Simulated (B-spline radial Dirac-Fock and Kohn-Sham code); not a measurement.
# Subshell photoionisation cross sections of Am against photon energy

System: the free americium atom in the configuration [Rn] 5f7 7s2.

Input of the calculation (task.json; shells as n, l, electrons):

```json
{"items": [{
  "Z": 95,
  "q": 0,
  "cfg": [[1, 0, 2], [2, 0, 2], [2, 1, 6], [3, 0, 2], [3, 1, 6], [3, 2, 10], [4, 0, 2], [4, 1, 6], [4, 2, 10], [4, 3, 14], [5, 0, 2], [5, 1, 6], [5, 2, 10], [5, 3, 7], [6, 0, 2], [6, 1, 6], [7, 0, 2]],
  "A": 243,
  "rrms": 5.9048,
  "do": ["binding", "quiet", "photo", "scan"],
  "hv": [21.22, 40.81, 60, 80, 100, 150, 200, 300, 400, 600, 800, 1000, 1253.6, 1486.9, 2000, 2984.4, 4000, 5414.7, 6000, 8047.8, 9251.7, 12000, 15000, 17479.3, 22162.9, 30000, 40000, 59318.2, 80000, 100000, 150000, 200000]
}]}
```

Launch: `python xray_run.py task.json out`

Method: independent-particle photoionisation in a Dirac-Hartree-Slater potential with a Latter tail, all multipoles, thresholds from Dirac-Fock ΔSCF. Computed with an atomic code on a B-spline grid. Values are in kb per electron; a dash marks an energy below the computed threshold. Values for outer subshells far above threshold carry numerical ripple of a few per cent.

```csv
hν (eV),3s,4d3/2,5f7/2,6p3/2,7s
21.22,–,–,870,–,138
40.81,–,–,1940,918,21.8
80,–,–,1610,111,6.02
100,–,–,969,65.0,4.23
150,–,–,144,30.2,2.83
200,–,–,11.2,19.9,2.07
300,–,–,19.0,11.8,1.08
400,–,–,28.7,8.27,0.832
600,–,–,24.1,4.96,0.458
800,–,–,16.2,3.35,0.313
1000,–,52.8,10.7,2.45,0.224
1253.6,–,47.7,6.61,1.75,0.154
1486.9,–,40.8,4.40,1.33,0.117
2000,–,27.6,2.02,0.811,0.0739
2984.4,–,13.6,0.629,0.418,0.0418
4000,–,7.36,0.246,0.246,0.0246
5414.7,–,3.60,0.0867,0.135,0.0144
6000,–,2.79,0.0601,0.110,0.0121
8047.8,3.73,1.29,0.0203,0.0606,0.00729
9251.7,3.04,0.875,0.0119,0.0450,0.00563
12000,2.01,0.411,0.00423,0.0251,0.00344
15000,1.36,0.209,0.00169,0.0149,0.00226
17479.3,1.04,0.130,0.000892,0.0104,0.00169
22162.9,0.667,0.0603,0.000322,0.00576,0.00106
30000,0.366,0.0219,8.57e-05,0.00261,0.000563
40000,0.203,0.00811,2.38e-05,0.00120,0.000307
59318.2,0.0867,0.00200,3.97e-06,0.000398,0.000130
80000,0.0443,0.000679,1.01e-06,0.000167,6.59e-05
100000,0.0264,0.000301,3.68e-07,8.57e-05,3.92e-05
150000,0.0101,6.92e-05,6.05e-08,2.53e-05,1.50e-05
200000,0.00508,2.47e-05,1.74e-08,1.06e-05,7.52e-06
```

At 200000 eV the multipoles beyond E1 give 28.2 % of 3s, 71.7 % of 4d3/2, 85.2 % of 5f7/2, 51.4 % of 6p3/2, 28.5 % of 7s.
